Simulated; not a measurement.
Sb39+, 12 electrons, occupied as [Ne] 3s2 (the NIST ground configuration). Calculated with a radial shooting solver on a logarithmic mesh with Libxc functionals: scalar-relativistic Kohn-Sham, LB94 model potential, spin-polarised, spherical densities, finite nucleus; Fermi nuclear charge, rms radius 4.6802 fm.

Normalised radial functions P(r) = r R(r), r in bohr:

r,1s,2s,2p
0.00169,1.3522,0.4626,0.0137
0.002097,1.6185,0.5529,0.0201
0.002603,1.9276,0.6572,0.0293
0.003256,2.2955,0.7802,0.0435
0.004042,2.6952,0.9124,0.0637
0.005016,3.1342,1.0549,0.0929
0.006225,3.6016,1.2020,0.1350
0.007726,4.0778,1.3439,0.1954
0.009666,4.5492,1.4694,0.2845
0.012,4.9390,1.5469,0.4048
0.01489,5.2123,1.5526,0.5690
0.01848,5.3106,1.4512,0.7874
0.02293,5.1803,1.2054,1.0679
0.02869,4.7681,0.7648,1.4265
0.03561,4.1108,0.1492,1.8264
0.0442,3.2609,-0.6273,2.2492
0.05485,2.3338,-1.4845,2.6404
0.06862,1.4421,-2.3117,2.9304
0.08517,0.7721,-2.8707,3.0103
0.1057,0.3401,-3.0390,2.8291
0.1312,0.1177,-2.7571,2.3824
0.1628,0.0302,-2.1159,1.7514
0.2037,0.0050,-1.3109,1.0648
0.2528,0.0005,-0.6538,0.5325
0.3138,0.0000,-0.2473,0.2057
0.3894,0.0000,-0.0667,0.0578
0.4833,0.0000,-0.0119,0.0109
0.6046,0.0000,-0.0011,0.0011
0.7504,0.0000,-0.0001,0.0001
0.9314,0.0000,0.0000,0.0000

1s: eigenvalue -32925 eV, 0 radial nodes, <r> = 0.0284 bohr, 90 % of the charge inside 0.0509 bohr. 2s: eigenvalue -6995.3 eV, 1 radial node at r = 0.0372 bohr, <r> = 0.120 bohr, 90 % of the charge inside 0.185 bohr. 2p: eigenvalue -6549.2 eV, 0 radial nodes, <r> = 0.105 bohr, 90 % of the charge inside 0.170 bohr.

The run behind this took 0.09 s (wall time) on one thread (processor not recorded).
